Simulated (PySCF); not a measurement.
Input of a run (PBE0-D3(BJ)/def2-SVP geometry optimisation, gas phase (PySCF 2.14.0)), started from a GFN2-xTB structure with every atom displaced at random (by about 0.01 Å):
```
{"job": {"xc": "PBE0", "basis": "def2-SVP", "d3": "d3bj", "grid": 1, "shake": 0.01, "kind": "geom"}, "charge": 0, "multiplicity": 1}
O     -1.528820     0.802080     0.904530
C     -1.519160    -0.158610     0.202570
C     -0.265210    -0.633120    -0.401480
Si     1.092730     0.621570     0.206800
Br     2.978860    -0.082390    -0.685360
H     -2.431400    -0.730480    -0.014630
H     -0.333940    -0.675960    -1.479790
H     -0.035310    -1.652250    -0.079500
H      0.839170     1.945630    -0.330510
H      1.253520     0.542600     1.656320
```

Output (energies in Eh, forces in Eh/bohr):
```
step   0  E = -3017.02188720  max force = 0.028781
step   1  E = -3017.02601745  max force = 0.006097
step   2  E = -3017.02646364  max force = 0.003039
step   3  E = -3017.02598887  max force = 0.008951
step   4  E = -3017.02644427  max force = 0.003795
step   5  E = -3017.02654019  max force = 0.000560
step   6  E = -3017.02654343  max force = 0.000335
optimisation converged
```

Summarise the run.

The energy falls by 12.2 kJ/mol over 7 energy and gradient evaluations, the largest force component goes from 0.0288 to 3.4e-04 Eh/bohr, and the atoms move by 0.082 Å rms after alignment. The bond that changes most is C3–Si4 (sp3 carbon bound to silicon to SiH2 silicon), which shortens by 0.057 Å. Bonds longer at the end by more than 0.005 Å: 8 of 9; shorter: 1. Among the angles that change most is C2–C3–Si4, from 105.0° to 110.7°. The energy rose by more than 1e-6 Eh at step 3. The first step brought 89 % of the lowering.

What are the final bond lengths?

O1=C2 1.205 Å, C2–C3 1.498 Å, C3–Si4 1.890 Å, Si4–Br5 2.237 Å, C2–H6 1.120 Å, C3–H7 1.105 Å, C3–H8 1.105 Å, Si4–H9 1.486 Å, Si4–H10 1.486 Å. Numbering counts from 1 in the input's order; the species is `O=CC[SiH2]Br`.

The run used 117 basis functions and 47 SCF cycles in all. On an Arm Neoverse V2 with one thread, shared host with 32 logical CPUs at a one-minute load of 29, this took 39 s wall and 0.49 GiB of memory at its peak.

No PBE0-D3(BJ)/def2-SVP frequencies stand behind this structure, so it isn't proved a minimum. The numbers are those of one conformer.

Conformer computed: `[O:1]=[CH:2][CH2:3][SiH2:4][Br:5]`: O1–C2–C3–Si4 -1°, C2–C3–Si4–Br5 179°.
